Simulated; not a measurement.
Species: Xe. Configuration: [Xe].

Calculated with a radial shooting solver on a logarithmic mesh with Libxc functionals: Dirac Kohn-Sham, PBE, spin-unpolarised, spherical densities, finite nucleus; Fermi nuclear charge, rms radius 4.7859 fm.

Energy parts (eV):
total: -202724.967
kinetic: 215358.576
electron-nucleus: -492930.776
Hartree: 79941.515
exchange-correlation: -5094.283

Orbitals (lengths in bohr, moments of r in powers of bohr):
| orbital | occ. | eigenvalue (eV) | <1/r> | <r> | small-component weight |
|---|---|---|---|---|---|
| 1s1/2 | 2 | -34344.20 | 58.11 | 0.02666 | 3.96e-02 |
| 2s1/2 | 2 | -5343.153 | 13.59 | 0.1142 | 8.50e-03 |
| 2p1/2 | 2 | -5020.045 | 13.57 | 0.09621 | 8.53e-03 |
| 2p3/2 | 4 | -4695.418 | 12.47 | 0.1020 | 8.08e-03 |
| 3s1/2 | 2 | -1092.912 | 4.859 | 0.3061 | 2.54e-03 |
| 3p1/2 | 2 | -958.5917 | 4.770 | 0.2962 | 2.48e-03 |
| 3p3/2 | 4 | -896.9338 | 4.499 | 0.3078 | 2.36e-03 |
| 3d3/2 | 4 | -660.5677 | 4.355 | 0.2787 | 2.24e-03 |
| 3d5/2 | 6 | -647.5375 | 4.285 | 0.2824 | 2.20e-03 |
| 4s1/2 | 2 | -197.2266 | 1.967 | 0.7168 | 7.38e-04 |
| 4p1/2 | 2 | -149.6762 | 1.858 | 0.7459 | 6.75e-04 |
| 4p3/2 | 4 | -137.3840 | 1.770 | 0.7737 | 6.36e-04 |
| 4d3/2 | 4 | -60.4907 | 1.526 | 0.8707 | 4.94e-04 |
| 4d5/2 | 6 | -58.5061 | 1.504 | 0.8816 | 4.84e-04 |
| 5s1/2 | 2 | -19.7135 | 0.7049 | 1.863 | 1.31e-04 |
| 5p1/2 | 2 | -9.0860 | 0.5839 | 2.233 | 9.05e-05 |
| 5p3/2 | 4 | -7.8547 | 0.5516 | 2.353 | 8.16e-05 |

The highest occupied level is 5p3/2 at -7.855 eV. The density falls to 0.001 e/bohr^3 at r = 4.41 bohr. Summed over all electrons, <r^2> = 61.01 bohr^2, which gives a Langevin (diamagnetic) susceptibility term of -48.3 x 10^-6 cm^3/mol.

The run behind this took 0.16 s of wall time on one thread (processor not recorded).
